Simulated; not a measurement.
**Nudged elastic band run: ClFGeH4**

Input file:

```yaml
crystal:
  periodic: [false, false, false]
  atoms:
    - { symbol: Ge, position_ang: [0.373794, 0.0, -0.193594] }
    - { symbol: H, position_ang: [0.565281, 0.0, 1.321275] }
    - { symbol: F, position_ang: [1.968949, 0.0, -0.870664] }
    - { symbol: H, position_ang: [-0.301109, 1.270824, -0.697624] }
    - { symbol: H, position_ang: [-0.301109, -1.270824, -0.697624] }
    - { symbol: Cl, position_ang: [-2.991035, 0.0, 1.492723] }
    - { symbol: H, position_ang: [-2.562272, 0.0, 2.690706] }
basis:
  gaussian: { orbitals: def2-SVP }
hamiltonian:
  xc: hf
neb:
  order_check: false
  images: 9
  f_tol: 0.05
  max_iterations: 60
  final_atoms:
    - { symbol: Ge, position_ang: [-0.48854374, 0.00029038, -0.95413995] }
    - { symbol: H, position_ang: [-0.06352854, 0.00010927, 3.30008248] }
    - { symbol: F, position_ang: [0.14377463, 4.34e-05, 0.64504797] }
    - { symbol: H, position_ang: [-0.04090574, 1.29121025, -1.61337341] }
    - { symbol: H, position_ang: [-0.04213266, -1.29122767, -1.61297788] }
    - { symbol: Cl, position_ang: [-2.62534499, -0.00048422, -0.76450531] }
    - { symbol: H, position_ang: [-0.13081995, 5.859e-05, 4.0450641] }
  initial_path:
    images:
      - { positions_ang: [[0.373794, 0.0, -0.193594], [0.565281, 0.0, 1.321275], [1.968949, 0.0, -0.870664], [-0.301109, 1.270824, -0.697624], [-0.301109, -1.270824, -0.697624], [-2.991035, 0.0, 1.492723], [-2.562272, 0.0, 2.690706]] }
      - { positions_ang: [[0.30113502, 0.0, -0.1525803], [0.44503229, 0.0, 1.43920126], [1.89674013, 0.0, -0.798335], [-0.38221914, 1.2696192, -0.66258364], [-0.38221914, -1.2696192, -0.66258364], [-2.87275131, 0.0, 1.34365015], [-2.25321885, 0.0, 2.53842917]] }
      - { positions_ang: [[0.22847604, 0.0, -0.11156661], [0.32478357, 0.0, 1.55712753], [1.82453127, 0.0, -0.726006], [-0.46332928, 1.2684144, -0.62754329], [-0.46332928, -1.2684144, -0.62754329], [-2.75446762, 0.0, 1.1945773], [-1.9441657, 0.0, 2.38615235]] }
      - { positions_ang: [[0.15581706, 0.0, -0.07055291], [0.20453486, 0.0, 1.67505379], [1.7523224, 0.0, -0.65367699], [-0.54443942, 1.2672096, -0.59250293], [-0.54443942, -1.2672096, -0.59250293], [-2.63618393, 0.0, 1.04550445], [-1.63511255, 0.0, 2.23387552]] }
      - { positions_ang: [[0.08315808, 0.0, -0.02953921], [0.08428615, 0.0, 1.79298006], [1.68011354, 0.0, -0.58134799], [-0.62554956, 1.2660048, -0.55746257], [-0.62554956, -1.2660048, -0.55746257], [-2.51790024, 0.0, 0.8964316], [-1.3260594, 0.0, 2.0815987]] }
      - { positions_ang: [[0.0104991, 0.0, 0.01147448], [-0.03596256, 0.0, 1.91090632], [1.60790467, 0.0, -0.50901899], [-0.7066597, 1.2648, -0.52242222], [-0.7066597, -1.2648, -0.52242222], [-2.39961655, 0.0, 0.74735875], [-1.01700625, 0.0, 1.92932187]] }
      - { positions_ang: [[-0.08930947, 5.808e-05, -0.1816484], [-0.04147576, 2.185e-05, 2.18874155], [1.31507866, 8.68e-06, -0.2782056], [-0.57350891, 1.27008205, -0.74061246], [-0.57375429, -1.27008553, -0.74053335], [-2.44476224, -9.684e-05, 0.44498594], [-0.83976899, 1.172e-05, 2.35247032]] }
      - { positions_ang: [[-0.18911803, 0.00011615, -0.37477129], [-0.04698896, 4.371e-05, 2.46657679], [1.02225266, 1.736e-05, -0.0473922], [-0.44035812, 1.2753641, -0.95880269], [-0.44084889, -1.27537107, -0.95864448], [-2.48990793, -0.00019369, 0.14261312], [-0.66253173, 2.343e-05, 2.77561876]] }
      - { positions_ang: [[-0.2889266, 0.00017423, -0.56789418], [-0.05250215, 6.556e-05, 2.74441202], [0.72942665, 2.604e-05, 0.18342119], [-0.30720733, 1.28064615, -1.17699293], [-0.30794348, -1.2806566, -1.17675562], [-2.53505361, -0.00029053, -0.15975969], [-0.48529447, 3.515e-05, 3.19876721]] }
      - { positions_ang: [[-0.38873517, 0.0002323, -0.76101706], [-0.05801535, 8.741e-05, 3.02224725], [0.43660064, 3.472e-05, 0.41423458], [-0.17405654, 1.2859282, -1.39518317], [-0.17503807, -1.28594213, -1.39486675], [-2.5801993, -0.00038737, -0.4621325], [-0.30805721, 4.687e-05, 3.62191566]] }
      - { positions_ang: [[-0.48854374, 0.00029038, -0.95413995], [-0.06352854, 0.00010927, 3.30008248], [0.14377463, 4.34e-05, 0.64504797], [-0.04090574, 1.29121025, -1.61337341], [-0.04213266, -1.29122767, -1.61297788], [-2.62534499, -0.00048422, -0.76450531], [-0.13081995, 5.859e-05, 4.0450641]] }
```

Run as:

```bash
$ dft run input.yaml --threads 1 --pin off --max-ram 2048MiB --backend cpu --events-out ev --progress --plain --runs-dir out
```

Output, in part (warnings, iteration lines, the closing report on the highest movable image, with atoms numbered from 0):

```
NEB end point (image 0): max|allowed force component| = 8.026e-3 eV/Å (the criterion of neb.relax_end_points is 1.000e-2)
NEB end point (image 10): max|allowed force component| = 2.958e-2 eV/Å (the criterion of neb.relax_end_points is 1.000e-2)
NEB iter   1: max|band force component| = 6.108e1 eV/Å  barrier→ = 10.7892 eV  barrier← = 11.1952 eV  Δτ_max = 0.2000 Å  (365 SCF iters)
NEB iter   2: max|band force component| = 1.275e1 eV/Å  barrier→ = 2.6366 eV  barrier← = 3.0426 eV  Δτ_max = 0.2000 Å  (310 SCF iters)
NEB iter   3: max|band force component| = 7.242e0 eV/Å  barrier→ = 2.3271 eV  barrier← = 2.7330 eV  Δτ_max = 0.2000 Å  (286 SCF iters)
NEB iter   4: max|band force component| = 2.353e0 eV/Å  barrier→ = 2.5274 eV  barrier← = 2.9334 eV  Δτ_max = 0.2000 Å  (275 SCF iters)
NEB iter   5: max|band force component| = 2.810e0 eV/Å  barrier→ = 2.5091 eV  barrier← = 2.9150 eV  Δτ_max = 0.1022 Å  (280 SCF iters)
NEB iter   6: max|band force component| = 1.794e0 eV/Å  barrier→ = 2.1357 eV  barrier← = 2.5416 eV  Δτ_max = 0.1009 Å  (280 SCF iters)
NEB iter   7: max|band force component| = 1.614e0 eV/Å  barrier→ = 1.7608 eV  barrier← = 2.1667 eV  Δτ_max = 0.1002 Å  (276 SCF iters)
NEB iter   8: max|band force component| = 8.478e-1 eV/Å  barrier→ = 1.7968 eV  barrier← = 2.2028 eV  Δτ_max = 0.1000 Å  (283 SCF iters)
NEB iter   9: max|band force component| = 1.228e0 eV/Å  barrier→ = 2.0747 eV  barrier← = 2.4806 eV  Δτ_max = 0.0500 Å  (277 SCF iters)
NEB iter  10: max|band force component| = 9.456e-1 eV/Å  barrier→ = 2.1389 eV  barrier← = 2.5448 eV  Δτ_max = 0.0500 Å  (282 SCF iters)
NEB iter  11: max|band force component| = 9.509e-1 eV/Å  barrier→ = 2.1682 eV  barrier← = 2.5742 eV  CI = image 3  Δτ_max = 0.1005 Å  (267 SCF iters)
NEB iter  12: max|band force component| = 6.238e-1 eV/Å  barrier→ = 2.1869 eV  barrier← = 2.5928 eV  CI = image 3  Δτ_max = 0.1004 Å  (281 SCF iters)
NEB iter  13: max|band force component| = 5.247e-1 eV/Å  barrier→ = 2.1816 eV  barrier← = 2.5875 eV  CI = image 3  Δτ_max = 0.0780 Å  (270 SCF iters)
NEB iter  14: max|band force component| = 8.523e-2 eV/Å  barrier→ = 2.1802 eV  barrier← = 2.5861 eV  CI = image 3  Δτ_max = 0.0996 Å  (254 SCF iters)
NEB iter  15: max|band force component| = 3.330e0 eV/Å  barrier→ = 2.1800 eV  barrier← = 2.5859 eV  CI = image 3  Δτ_max = 0.0500 Å  (254 SCF iters)
NEB iter  16: max|band force component| = 6.920e-1 eV/Å  barrier→ = 2.1799 eV  barrier← = 2.5858 eV  CI = image 3  Δτ_max = 0.0986 Å  (256 SCF iters)
NEB iter  17: max|band force component| = 9.389e-2 eV/Å  barrier→ = 2.1798 eV  barrier← = 2.5858 eV  CI = image 3  Δτ_max = 0.1966 Å  (255 SCF iters)
NEB iter  18: max|band force component| = 8.854e-2 eV/Å  barrier→ = 2.1798 eV  barrier← = 2.5858 eV  CI = image 3  Δτ_max = 0.1964 Å  (258 SCF iters)
NEB iter  19: max|band force component| = 9.046e-2 eV/Å  barrier→ = 2.1798 eV  barrier← = 2.5858 eV  CI = image 3  Δτ_max = 0.1944 Å  (245 SCF iters)
NEB iter  20: max|band force component| = 1.892e-1 eV/Å  barrier→ = 2.1798 eV  barrier← = 2.5858 eV  CI = image 3  Δτ_max = 0.0700 Å  (239 SCF iters)
NEB iter  21: max|band force component| = 3.571e-2 eV/Å  barrier→ = 2.1798 eV  barrier← = 2.5858 eV  CI = image 3  Δτ_max = 0.0000 Å  (516 SCF iters)
Total energy: -71731.66104028 eV, -2636.0899217641 hartree
Atom 0 at    -0.216459     0.000001    -0.091351 Å, force    -0.000124     0.000000    -0.000078 eV/Å
Atom 1 at     0.016805    -0.000004     1.646343 Å, force     0.000086    -0.000000     0.000067 eV/Å
Atom 2 at     1.520529    -0.000001    -0.132649 Å, force     0.000020     0.000000    -0.000022 eV/Å
Atom 3 at    -0.576348     1.362844    -0.612312 Å, force     0.000038    -0.000012     0.000020 eV/Å
Atom 4 at    -0.576352    -1.362841    -0.612315 Å, force     0.000038     0.000012     0.000020 eV/Å
Atom 5 at    -2.543197     0.000004     1.171476 Å, force     0.000040    -0.000000    -0.000001 eV/Å
Atom 6 at    -0.872479    -0.000002     1.676006 Å, force    -0.000097     0.000000    -0.000005 eV/Å
Dipole moment:     0.333412    -0.000000    -0.231765 e Å
```

The forces met the threshold. Neighbouring images differ by up to 1.7 eV, so the band resolves the path poorly. A vibrational analysis at the climbing image gives one clearly imaginary mode, 1059i cm⁻¹: a first-order saddle point. The orbitals stay closed-shell, which can raise the energy where a bond breaks towards radicals; this wasn't checked here.

Final band (atoms are numbered from 1 in the order of the input):

```
image  path coordinate (Å)  energy (eV)  Ge1–H2 (Å)  Cl6–H7 (Å)  Ge1–Cl6 (Å)
    0                 0.00         0.00        1.53        1.27         3.76
    1                 0.84         0.05        1.53        1.27         3.54
    2                 1.68         0.43        1.54        1.29         3.11
    3                 2.53         2.18        1.75        1.75         2.65
    4                 3.58         0.72        2.45        2.26         2.23
    5                 4.64        -0.22        3.22        2.74         2.15
    6                 5.70        -0.39        3.75        3.78         2.14
    7                 6.75        -0.39        4.56        4.75         2.15
    8                 7.81        -0.39        5.39        4.27         2.15
    9                 8.86        -0.39        4.51        4.63         2.14
   10                 9.92        -0.41        4.28        5.42         2.15
```

The run took 5.4 min on 1 thread of Arm Neoverse V1 (shared host), peak memory 0.17 GiB.
